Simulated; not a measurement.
The terbium ion Tb+, configuration [Kr] 4d10 4f10 5s2 5p5 6s1 (not the ground configuration). Calculated with a radial shooting solver on a logarithmic mesh with Libxc functionals: scalar-relativistic Kohn-Sham, LDA (Slater exchange, Perdew-Wang correlation), spin-polarised, spherical densities, finite nucleus; open shells are filled with parallel spins first (spin-orbit coupling, left out, can overturn this in heavy ions); Fermi nuclear charge, rms radius 5.06 fm.

Unscreened Slater integrals over Kohn-Sham orbitals (hartree). They are taken over the spin-up orbitals.

| integral | value |
|---|---|
| F0(4f,4f) | 1.0194 |
| F2(4f,4f) | 0.46280 |
| F4(4f,4f) | 0.28645 |
| F6(4f,4f) | 0.20501 |
| F0(4f,6s) | 0.31798 |
| G3(4f,6s) | 0.014442 |
| F0(4f,5p) | 0.67462 |
| F2(4f,5p) | 0.23846 |
| G2(4f,5p) | 0.13853 |
| G4(4f,5p) | 0.10321 |
| F0(4f,5s) | 0.76447 |
| G3(4f,5s) | 0.15658 |
| F0(6s,6s) | 0.24589 |
| F0(6s,5p) | 0.30445 |
| G1(6s,5p) | 0.025034 |
| F0(6s,5s) | 0.30973 |
| G0(6s,5s) | 0.013100 |
| F0(5p,5p) | 0.57245 |
| F2(5p,5p) | 0.30660 |
| F0(5p,5s) | 0.61697 |
| G1(5p,5s) | 0.40896 |
| F0(5s,5s) | 0.67648 |

Derived for the open shells (J is the average intra-shell exchange parameter used in DFT+U). 4f: F4/F2 = 0.619, F6/F2 = 0.443, J = (286 F2 + 195 F4 + 250 F6)/6435 = 0.03721 hartree. 5p: J = F2/5 = 0.06132 hartree.

Timing: the calculation behind this took 0.22 s of wall time on one thread (processor not recorded).
